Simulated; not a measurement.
Gas-phase electronic energies from the program, PBE0-D4/def2-TZVP geometries. CBS: MP2 limit from def2 TZ/QZ plus the TZ coupled-cluster correction, frozen cores. Functionals use def2-TZVPP. B3LYP here is the variant with VWN-RPA as its local correlation; programs differ in this. For Br outer-core shells are correlated without core-valence functions, which leaves a few kJ/mol of doubt a bond. Scalar relativity is left out up to krypton. Each species was taken in one conformer, which may not be the lowest.

Reaction (isomerisation): `C=C[SiH](F)Br` → `F/C(Br)=C\[SiH3]`

`C=C[SiH](F)Br`:

Z-matrix (Å, degrees):
```
Si
C 1 1.837
Br 1 2.210 2 110.5
F 1 1.593 2 110.8 3 -118.1
H 1 1.477 2 111.3 3 121.2
C 2 1.331 1 120.4 3 -121.4
H 2 1.088 1 120.2 3 57.5
H 6 1.086 2 122.2 1 179.2
H 6 1.087 2 121.8 1 -0.7
```

`F/C(Br)=C\[SiH3]`:

Z-matrix (Å, degrees):
```
Si
C 1 1.865
H 1 1.485 2 110.8
H 1 1.484 2 107.7 3 -119.5
H 1 1.485 2 110.8 3 120.9
C 2 1.321 1 122.4 3 -62.2
H 2 1.083 1 120.8 3 117.8
Br 6 1.875 2 126.3 1 -180.0
F 6 1.326 2 122.5 1 0.0
```

CCSD(T)/CBS gives +3.84 eV.

(1) Another level gave +3.40 eV. Which?
A. revPBE-D4/def2-TZVPP
B. BHLYP/def2-TZVPP
C. B3LYP/def2-TZVPP
D. CCSD(T)/def2-TZVPP

Largest T1 diagnostic among the species: 0.011.

Results:

(1) A. revPBE-D4 3.40, B3LYP 3.64, BHLYP 3.83, CCSD(T)/def2-TZVPP 3.71 eV.

From r2SCAN to r2SCAN0 (25 % exact exchange), in def2-TZVPP and without D4, ΔE moves by +0.12 eV. Leaving LDA and LC-ωPBE aside and taking each functional with its dispersion term where it has one, the values, not all of them listed here, spread over 0.45 eV, from revPBE-D4 to BHLYP-D4. LDA lies −0.08 eV from PBE without D4.

CCSD(T)/CBS has its own doubt, a few kJ/mol and more with outer-core shells, so smaller differences from it don't rank the levels.

Wall-clock times of runs on species here (9 atoms): revPBE-D4/def2-TZVPP single point (2 runs), 2.3 to 3.8 s each on 2 to 4 threads; PBE0-D4/def2-TZVP vibrational analysis (2 runs), 88 s to 2.6 min each on 2 to 4 threads, plus one NVIDIA H100 GPU for one of the runs. The processor was AMD EPYC 7R13 (where recorded). Some hosts and some GPUs were shared with other jobs. The program was a development build.
